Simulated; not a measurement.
Consider the ligand exchange at the Sn–N bond: `C[NH][SnH2][OH]` + H–F → `[OH][SnH2][F]` + CH₃NH₂.

Computed with an electronic-structure code on PBE0-D4/def2-TZVP structures; ΔE is electronic, products minus reactants. CBS: MP2 limit from def2 TZ/QZ plus the TZ coupled-cluster correction, frozen cores. This one scheme is used for every species. DFT in def2-TZVPP. B3LYP here is the variant with VWN-RPA as its local correlation; programs differ in this. def2 core potentials past Kr. For Sn outer-core shells are correlated without core-valence functions, which leaves a few kJ/mol of doubt a bond. One conformer a species, not always the lowest.

`C[NH][SnH2][OH]`:

Z-matrix (Å, degrees):
```
C
N 1 1.451
H 1 1.098 2 114.6
H 1 1.095 2 110.4 3 122.1
H 1 1.094 2 109.7 3 -120.6
Sn 2 2.011 1 120.9 3 75.2
H 2 1.010 1 112.0 3 -64.7
O 6 1.977 2 112.0 1 -56.7
H 6 1.697 2 108.5 1 55.4
H 6 1.707 2 106.9 1 -176.4
H 8 0.960 6 113.5 2 -68.7
```

H–F:

```xyz
2

F     0.286    0.306    0.190
H    -0.286   -0.306   -0.190
```

`[OH][SnH2][F]`:

Cartesian coordinates in Å:
```
O -0.905 -1.086 0.549
Sn 0.439 0.114 -0.194
F -0.547 1.409 -1.216
H -1.536 -0.654 1.129
H 1.207 1.030 1.016
H 1.343 -0.813 -1.283
```

CH₃NH₂:

```xyz
7

C     0.402   -0.402    0.013
N    -0.785    0.408   -0.204
H     1.183    0.065    0.630
H     0.847   -0.657   -0.951
H     0.116   -1.342    0.491
H    -0.544    1.280   -0.657
H    -1.220    0.647    0.678
```

| level | ΔE (kJ/mol) | difference from CCSD(T)/CBS |
| --- | --- | --- |
| PBE-D4 | -67.1 | -7.7 |
| r2SCAN-D4 | -73.7 | -14.3 |
| PBE0-D4 | -65.0 | -5.6 |
| B3LYP-D4 | -70.4 | -11.0 |
| ωB97X-V | -72.5 | -13.1 |
| ωB97M-V | -69.6 | -10.2 |
| B2PLYP | -71.5 | -12.1 |
| PBE | -73.1 | -13.7 |
| r2SCAN | -75.4 | -16.0 |
| PBE0 | -70.4 | -11.0 |
| B3LYP | -80.0 | -20.6 |
| HF/def2-TZVPP | -84.7 | -25.3 |
| MP2/def2-TZVPP | -52.2 | 7.2 |
| SCS-MP2/def2-TZVPP | -59.9 | -0.5 |
| CCSD/def2-TZVPP | -60.7 | -1.3 |
| CCSD(T)/def2-TZVPP | -57.5 | 1.9 |
| HF/def2-QZVPP | -87.2 | -27.8 |
| MP2/def2-QZVPP | -54.2 | 5.2 |
| SCS-MP2/def2-QZVPP | -61.9 | -2.5 |
| HF/CBS(def2) | -87.5 | -28.1 |
| MP2/CBS(def2) | -54.1 | 5.3 |
| CCSD/CBS(def2) | -62.6 | -3.2 |
| CCSD(T)/CBS | -59.4 | 0 |

Largest T1 diagnostic among the species: 0.014.

In def2-TZVPP, CCSD(T) changes the Hartree–Fock value by +27.2 kJ/mol (the triples alone add +3.2 kJ/mol) and MP2 changes it by +32.5 kJ/mol. The D4 term adds +9.6 kJ/mol with B3LYP and +5.4 kJ/mol with PBE0; it sums over pairs of atoms, weighted by their polarisabilities, and B3LYP, whose exchange is more repulsive, gets the larger term.

CCSD(T)/CBS has its own doubt, a few kJ/mol and more with outer-core shells, so smaller differences from it don't rank the levels.

Wall times of runs on species here (2 to 11 atoms): CCSD(T)/def2-QZVPP single point, 0.75 s on 2 threads; PBE0-D4/def2-TZVPP single point (4 runs), 0.15 to 2.6 s each on 2 to 4 threads; r2SCAN-D4/def2-TZVPP single point (4 runs), 0.5 to 4.4 s each on 2 to 4 threads; wB97M-V/def2-TZVPP single point (4 runs), 0.55 to 11 s each on 2 to 4 threads; PBE0-D4/def2-TZVP relaxation (4 runs), 0.76 to 25 s each on 2 to 4 threads; PBE0-D4/def2-TZVP vibrational analysis (3 runs), 1.2 to 45 s each on 2 threads. They ran on AMD EPYC 7R13 or Arm Neoverse V1 (where recorded). Some hosts were shared, and the program was a development build.
